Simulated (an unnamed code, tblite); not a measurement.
Forces on (Et2Ga-mu-NMe2)2 (C12H32Ga2N2) at its r2SCAN-D4/def2-SVP geometry. Charge 0, multiplicity 1.

The xTB rows come from tblite. LC-ωPBE has ω = 0.4 bohr⁻¹. Single mean-field runs in def2-TZVP are fitted with def2-universal-jkfit.

GFN2-xTB (tblite), largest force 0.71 eV/Å:

```xyz
48
positions Å, forces eV/Å
Ga    0.485    0.760    1.123   -0.006   -0.094   -0.074
C     1.706    0.204    2.589    0.581   -0.273    0.306
C     1.085    0.359    3.982   -0.139    0.010    0.551
C    -0.470    2.502    1.202   -0.525    0.431   -0.051
C     0.447    3.685    1.533    0.253    0.511    0.087
N     1.363    0.482   -0.695    0.397    0.083   -0.175
C     2.627   -0.255   -0.614    0.223    0.012   -0.079
C     1.553    1.707   -1.475    0.205    0.150   -0.144
Ga   -0.202   -0.673   -1.318   -0.093   -0.062    0.176
C     0.447   -2.466   -1.885    0.445   -0.539   -0.129
C    -0.659   -3.468   -2.240   -0.337   -0.440   -0.147
C    -1.418    0.472   -2.399   -0.229    0.555   -0.311
C    -2.696   -0.209   -2.901   -0.517   -0.160   -0.213
N    -0.836   -0.715    0.626   -0.281   -0.212    0.208
C    -2.241   -0.348    0.821   -0.238   -0.098    0.121
C    -0.556   -1.982    1.307   -0.120   -0.171    0.143
H     2.051   -0.835    2.440   -0.002    0.162    0.247
H     2.618    0.826    2.516   -0.133   -0.119    0.206
H     1.786    0.094    4.793   -0.152    0.073   -0.356
H     0.755    1.395    4.167    0.151   -0.325   -0.191
H     0.195   -0.282    4.107    0.315    0.188   -0.165
H    -1.254    2.411    1.978    0.134    0.214   -0.083
H    -1.015    2.692    0.260    0.086    0.188    0.201
H     0.992    3.524    2.479   -0.243   -0.071   -0.306
H     1.211    3.843    0.752   -0.303   -0.153    0.209
H    -0.105    4.636    1.637    0.079   -0.373   -0.049
H     2.992   -0.545   -1.619   -0.129    0.095    0.179
H     2.502   -1.175   -0.025   -0.099    0.240   -0.110
H     3.417    0.351   -0.130   -0.209   -0.075   -0.096
H     1.861    1.482   -2.515   -0.073   -0.030    0.233
H     0.620    2.288   -1.516    0.188   -0.225    0.078
H     2.338    2.349   -1.030   -0.167   -0.187   -0.041
H     1.110   -2.321   -2.759   -0.162   -0.190    0.070
H     1.097   -2.889   -1.098   -0.134   -0.137   -0.207
H    -1.281   -3.110   -3.076    0.299   -0.024    0.286
H    -0.257   -4.453   -2.537   -0.023    0.374    0.106
H    -1.342   -3.646   -1.392    0.300    0.156   -0.230
H    -0.834    0.843   -3.263   -0.257   -0.047    0.007
H    -1.675    1.377   -1.817   -0.134   -0.111   -0.201
H    -3.316   -0.587   -2.071    0.307    0.168   -0.204
H    -3.334    0.473   -3.492    0.293   -0.138    0.200
H    -2.468   -1.073   -3.546    0.051    0.329    0.229
H    -2.920   -1.132    0.434    0.208    0.139    0.062
H    -2.471    0.591    0.298    0.163   -0.236    0.102
H    -2.477   -0.206    1.894    0.123   -0.042   -0.209
H    -0.744   -1.906    2.395    0.013    0.047   -0.245
H     0.496   -2.272    1.169   -0.218    0.174   -0.040
H    -1.187   -2.801    0.913    0.108    0.228    0.052
```

PBE-D4/def2-TZVP (unnamed code), largest force 0.30 eV/Å:

```
Ga 0.029 0.075 0.098
C 0.262 -0.078 0.114
C -0.062 0.017 0.113
C -0.238 0.168 0.005
C 0.083 0.090 0.023
N 0.109 0.045 -0.046
C 0.180 -0.097 0.008
C 0.020 0.164 -0.105
Ga -0.045 -0.058 -0.129
C 0.205 -0.186 -0.078
C -0.104 -0.079 -0.027
C -0.069 0.238 -0.139
C -0.105 -0.066 -0.029
N -0.080 -0.078 0.054
C -0.193 0.056 0.027
C 0.026 -0.179 0.097
H -0.036 0.083 0.009
H -0.074 -0.050 0.009
H -0.038 0.014 -0.056
H 0.019 -0.061 -0.010
H 0.052 0.035 -0.007
H 0.062 0.011 -0.062
H 0.049 -0.016 0.066
H -0.033 0.012 -0.056
H -0.044 -0.007 0.048
H 0.024 -0.062 -0.010
H -0.019 0.021 0.051
H 0.015 0.056 -0.040
H -0.041 -0.027 -0.029
H -0.009 0.009 0.053
H 0.065 -0.041 -0.001
H -0.032 -0.035 -0.021
H -0.054 -0.009 0.065
H -0.055 0.033 -0.056
H 0.033 -0.019 0.050
H -0.014 0.062 0.021
H 0.043 0.012 -0.051
H -0.046 -0.030 0.064
H 0.013 -0.067 -0.036
H 0.039 0.023 -0.053
H 0.045 -0.030 0.039
H -0.015 0.047 0.040
H 0.037 0.035 0.022
H 0.016 -0.066 0.038
H 0.013 -0.013 -0.055
H 0.004 -0.005 -0.057
H -0.066 0.010 0.013
H 0.028 0.043 0.023
```

LC-ωPBE/def2-TZVP (unnamed code), largest force 0.40 eV/Å:

```
Ga -0.014 -0.073 -0.091
C 0.220 -0.040 -0.031
C -0.078 0.019 0.216
C -0.225 0.021 0.004
C 0.120 0.184 0.046
N 0.054 0.020 -0.024
C 0.163 -0.046 -0.018
C 0.067 0.123 -0.099
Ga 0.027 0.040 0.115
C 0.223 -0.031 -0.042
C -0.155 -0.161 -0.061
C 0.070 0.206 -0.073
C -0.190 -0.090 -0.080
N -0.033 -0.027 0.031
C -0.167 0.008 0.053
C -0.025 -0.150 0.096
H -0.132 0.364 0.082
H -0.321 -0.211 0.059
H -0.224 0.086 -0.306
H 0.117 -0.340 -0.073
H 0.302 0.208 -0.050
H 0.281 0.060 -0.258
H 0.207 -0.039 0.332
H -0.190 0.044 -0.312
H -0.262 -0.057 0.253
H 0.163 -0.348 -0.045
H -0.146 0.110 0.337
H 0.040 0.300 -0.192
H -0.288 -0.191 -0.164
H -0.104 0.053 0.361
H 0.307 -0.196 0.015
H -0.261 -0.239 -0.139
H -0.246 -0.073 0.286
H -0.247 0.121 -0.284
H 0.223 -0.115 0.277
H -0.108 0.356 0.110
H 0.240 0.065 -0.282
H -0.226 -0.135 0.277
H 0.059 -0.322 -0.212
H 0.216 0.135 -0.272
H 0.246 -0.209 0.212
H -0.067 0.300 0.214
H 0.252 0.254 0.131
H 0.082 -0.313 0.174
H 0.103 -0.057 -0.362
H 0.060 -0.007 -0.383
H -0.343 0.093 0.046
H 0.212 0.302 0.127
```

Wall times with 48 atoms in the input: PBE-D4/def2-TZVP single point in the unnamed code, 12 s on one NVIDIA H100 GPU, with 2 threads; LC-wPBE/def2-TZVP single point in the unnamed code, 14 s on one NVIDIA H100 GPU, with 2 threads. They ran on 2 threads of AMD EPYC 7R13, plus one NVIDIA H100 GPU. The hosts and some GPUs were shared with other jobs. The unnamed code was a development build.
